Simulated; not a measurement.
All-electron atom: U III in [Xe] 4f14 5d10 5f4 6p6 6f2 (not the ground configuration).

Calculated with a radial shooting solver on a logarithmic mesh with Libxc functionals: scalar-relativistic Kohn-Sham, BLYP, spin-unpolarised, spherical densities, point nucleus.

Energy parts (hartree):
total: -27975.3365
kinetic: 32947.3712
electron-nucleus: -70779.9675
Hartree: 10329.4764
exchange-correlation: -472.2167

Orbitals (lengths in bohr, moments of r in powers of bohr):
| orbital | occ. | eigenvalue (hartree) | <r^4> |
|---|---|---|---|
| 1s | 2 | -4268.311 | 1.950e-07 |
| 2s | 2 | -798.8126 | 0.00002673 |
| 2p | 6 | -663.3273 | 0.00002440 |
| 3s | 2 | -202.3415 | 0.0009436 |
| 3p | 6 | -164.7547 | 0.001128 |
| 3d | 10 | -132.2672 | 0.0008710 |
| 4s | 2 | -52.22448 | 0.01910 |
| 4p | 6 | -39.95469 | 0.02659 |
| 4d | 10 | -27.64466 | 0.03346 |
| 4f | 14 | -14.59321 | 0.03873 |
| 5s | 2 | -12.29535 | 0.3460 |
| 5p | 6 | -8.50613 | 0.5732 |
| 5d | 10 | -4.53031 | 1.183 |
| 5f | 4 | -0.98764 | 9.466 |
| 6p | 6 | -1.69113 | 16.84 |
| 6f | 2 | -0.25904 | 1295 |

The highest occupied level is 6f at -7.049 eV. The density falls to 0.001 e/bohr^3 at r = 5.64 bohr. Summed over all electrons, <r^2> = 106.8 bohr^2, which gives a Langevin (diamagnetic) susceptibility term of -84.6 x 10^-6 cm^3/mol.

Time and hardware: the run behind this needed 0.26 s of wall time on one thread (processor not recorded).
